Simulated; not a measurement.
The sulfur ion S8+, configuration [He] 2s2 2p4.

All-electron calculation, scalar-relativistic Kohn-Sham, r2SCAN, spin-polarised, spherical densities, finite nucleus; open shells are filled with parallel spins first; meta-GGA in the generalised Kohn-Sham scheme; Fermi nuclear charge, rms radius 3.2611 fm. Program: a radial shooting solver on a logarithmic mesh with Libxc functionals.

Energy parts (eV):
part                      energy
total                  -9974.089
kinetic                10021.355
electron-nucleus      -22028.102
Hartree                 2573.520
exchange-correlation    -540.862

Orbitals (lengths in bohr, moments of r in powers of bohr; <r^-3> diverges for s and p1/2; r(max) is where P^2 peaks):
orbital,occ.,eigenvalue (eV),<r^-3>,r(max)
1s up,1,-2661.448,-,0.06330
1s down,1,-2655.140,-,0.06324
2s up,1,-418.3867,-,0.3742
2s down,1,-407.3305,-,0.3769
2p up,3,-367.1032,96.05,0.3087
2p down,1,-353.5746,93.55,0.3126

The highest occupied level is 2p down at -353.57 eV. The electron density at the nucleus is 2965 e/bohr^3 (large components only). Spin moment in Bohr magnetons: 2. The spin density at the nucleus is -0.574 e/bohr^3 (1s -4.814, 2s 4.240). Summed over all electrons, <r^2> = 1.305 bohr^2, which gives a Langevin (diamagnetic) susceptibility term of -1.03 x 10^-6 cm^3/mol. For comparison, the ionisation energy in NIST's Atomic Spectra Database is 379.8 eV (semi-empirical). In exact Kohn-Sham theory the highest level is minus the ionisation energy, but local and semilocal functionals leave it too shallow, through self-interaction and a potential that decays too fast; potentials with the right tail come closer.

The run behind this needed 0.07 s of wall time on one thread (processor not recorded).
